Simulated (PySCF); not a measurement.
Compound: Mo(NCS)4, C4MoN4S4 (triplet state).
Geometry (PBE0-D3(BJ)/def2-SVP, Å), atoms numbered from 1 in this order:
```
atom  x, y, z in Å
Mo1   -0.0204   -0.0032    0.0151
N2    -0.0014   -0.0110    1.9253
C3     0.0227   -0.0134    3.1312
S4     0.0593   -0.0168    4.7000
N5     1.7774   -0.0088   -0.6284
C6     2.9116   -0.0132   -1.0388
S7     4.3874   -0.0202   -1.5726
N8    -0.9108    1.5640   -0.6195
C9    -1.4567    2.5580   -1.0306
S10   -2.1644    3.8501   -1.5713
N11   -0.9174   -1.5627   -0.6275
C12   -1.4688   -2.5476   -1.0527
S13   -2.1879   -3.8271   -1.6078
```

Computed, not measured: PBE0-D3(BJ)/def2-SVP geometry optimisation, gas phase, def2 core potentials past Kr (PySCF 2.14.0).

Which atoms are bound to Mo1, and at what distances?

4 atoms: N5 1.910 Å, N2 1.910 Å, N11 1.910 Å, N8 1.911 Å. The nearest atom not counted as bound is C6, at 3.12 Å (others tie with it).

List the angles at Mo1.

```tsv
angle	degrees	distance of the outer atoms (Å)
N2–Mo1–N8	109.9	3.13
N8–Mo1–N11	109.8	3.13
N2–Mo1–N11	109.7	3.12
N5–Mo1–N8	109.2	3.11
N2–Mo1–N5	109.1	3.11
N5–Mo1–N11	109.0	3.11
```

What is the shape at Mo1?

Tetrahedral: angles from 109.0° to 109.9°; τ4 = (360° − α − β)/141° = 1.00 with α and β the two widest (0 for a square, 1 for a tetrahedron).

What are the other bond lengths?

N2–C3 and 3 like bonds 1.206 Å; C3–S4 and 3 like bonds 1.569 Å.

Give some angles away from the centre.

Mo1–N2–C3 179.4°, N2–C3–S4 179.8°.

Charge 0, triplet. ⟨S²⟩ = 2.020 (exact for a triplet: 2.00). PBE0-D3(BJ)/def2-SVP frequencies: not computed here.

The PBE0-D3(BJ)/def2-SVP geometry optimisation behind this (13 atoms in its input) took 33 min of wall time on one thread of Intel Xeon at 2.5 GHz, with a peak memory of 1.6 GiB. The host was shared, so the time is rough.
